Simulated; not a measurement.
Calculated with an electronic-structure code (gas phase, PBE0-D4/def2-TZVP geometries, no zero-point term in ΔE). CCSD(T)/CBS adds triple-zeta CCSD(T) − MP2 to the extrapolated MP2 energy (def2 sets, frozen cores). One conformer a species, not always the lowest.

Consider the cleavage of the Si–Si bond: `O[SiH2][SiH]([SiH3])Cl` + `C=C[SiH](O)O` → `C=C[SiH](O)O[SiH2]O` + `[SiH3][SiH2]Cl`.

`O[SiH2][SiH]([SiH3])Cl`:

Z-matrix (Å, degrees):
```
Si
Si 1 2.349
O 1 1.649 2 109.1
H 1 1.491 2 107.9 3 121.9
H 1 1.484 2 112.0 3 -118.2
Cl 2 2.089 1 103.4 3 -41.6
Si 2 2.339 1 115.4 3 -159.5
H 2 1.489 1 112.3 3 72.6
H 3 0.960 1 116.4 2 42.4
H 7 1.486 2 110.6 1 175.8
H 7 1.488 2 109.0 1 -64.1
H 7 1.486 2 109.3 1 55.1
```

`C=C[SiH](O)O`:

```xyz
11

C    -0.898    1.212    1.122
C    -0.084    0.159    1.083
Si    0.706   -0.458   -0.471
O     0.115    0.511   -1.661
O     0.388   -2.052   -0.722
H    -1.359    1.553    2.045
H    -1.135    1.774    0.224
H     0.122   -0.368    2.014
H     2.187   -0.413   -0.439
H     0.487    0.407   -2.538
H    -0.529   -2.326   -0.659
```

`C=C[SiH](O)O[SiH2]O`:

```xyz
15

C     0.074    0.289    2.422
C     0.544    1.157    1.531
Si    0.979    0.677   -0.196
O     0.124    1.673   -1.199
O     0.567   -0.882   -0.452
Si   -0.692   -1.728   -1.072
O    -1.475   -0.863   -2.222
H    -0.178    0.580    3.438
H    -0.081   -0.756    2.170
H     0.682    2.193    1.838
H     2.426    0.815   -0.495
H     0.486    1.812   -2.076
H    -1.596   -2.073    0.055
H    -0.182   -2.943   -1.740
H    -1.677    0.050   -2.002
```

`[SiH3][SiH2]Cl`:

Z-matrix (Å, degrees):
```
Si
Si 1 2.338
H 1 1.486 2 109.6
H 1 1.488 2 109.6 3 119.9
H 1 1.486 2 109.6 3 -120.2
Cl 2 2.065 1 108.7 3 60.2
H 2 1.485 1 111.8 3 -58.6
H 2 1.485 1 111.9 3 179.0
```

```tsv
species	HF/CBS(def2) energy (Eh)
`O[SiH2][SiH]([SiH3])Cl`	-1405.45981
`C=C[SiH](O)O`	-518.11687
`C=C[SiH](O)O[SiH2]O`	-883.24837
`[SiH3][SiH2]Cl`	-1040.38928
```

Question: Work out ΔE.

Answer: ΔE = (-883.24837) + (-1040.38928) − (-1405.45981) − (-518.11687) = -0.06097 Eh = -1.66 eV. CCSD(T)/CBS gives -1.36 eV.

Largest T1 diagnostic among the species: 0.012.

In def2-TZVPP, CCSD(T) changes the Hartree–Fock value by +0.25 eV (the triples alone add +0.04 eV) and MP2 changes it by +0.20 eV. From PBE to PBE0 (25 % exact exchange), in def2-TZVPP and without D4, ΔE moves by −0.11 eV.

Wall-clock times of runs on species here (8 to 15 atoms): PBE0-D4/def2-TZVPP single point (4 runs), 2.5 to 6.5 s each on 2 to 4 threads, plus one NVIDIA H100 GPU for one of the runs; PBE0-D4/def2-TZVP relaxation (4 runs), 17 to 77 s each on 2 to 4 threads, plus one NVIDIA H100 GPU for one of the runs; CCSD(T)/def2-TZVPP single point (4 runs), 18 s to 4.1 min each on 2 to 4 threads, plus one NVIDIA H100 GPU for one of the runs; PBE0-D4/def2-TZVP vibrational analysis (2 runs), 69 s to 2.1 min each on 2 to 4 threads. They ran on AMD EPYC 7R13 or Arm Neoverse V2 (where recorded). Some hosts and some GPUs were shared, and the program was a development build.
